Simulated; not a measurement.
Values are calculated unless marked as measured or tabulated.
Question: All-electron atom: Fm II in [Rn] 5f12 7p1 (not the ground configuration). Code: a radial shooting solver on a logarithmic mesh with Libxc functionals. Model: scalar-relativistic Kohn-Sham, BLYP, spin-unpolarised, spherical densities, point nucleus. Some entries of the table are withheld. Estimate them.

orbital  occ.  eigenvalue (hartree)  <1/r> (bohr^-1)  r(max) (bohr)
1s          2             -5255.658            145.0       0.006887
2s          2             -1015.741            34.17        0.04214
2p          6             -814.1699            26.91        0.03708
3s          2             -263.2522              (1)         0.1201
3p          6             -208.4357            10.45         0.1253
3d         10             -167.3876            9.593         0.1029
4s          2             -70.38573            5.454         0.2665
4p          6             -52.57474            4.666            (2)
4d         10             -36.93793            4.208         0.2919
4f         14             -21.12162            3.869         0.2496
5s          2             -16.38202            2.524         0.5421
5p          6             -10.67542            2.137         0.6082
5d         10              -5.32357            1.794         0.6780
6s          2              -2.52075            1.063          1.138
6p          6              -1.22610           0.8053          1.396
5f         12              -0.49153              (3)            (4)
7p          1              -0.22051           0.2583          4.184

Answer: 
(1) 3s <1/r> (bohr^-1): 12.46
(2) 4p r(max) (bohr): 0.2895
(3) 5f <1/r> (bohr^-1): 1.211
(4) 5f r(max) (bohr): 0.8251

Timing: the run behind this took 0.19 s of wall time on one thread (processor not recorded).
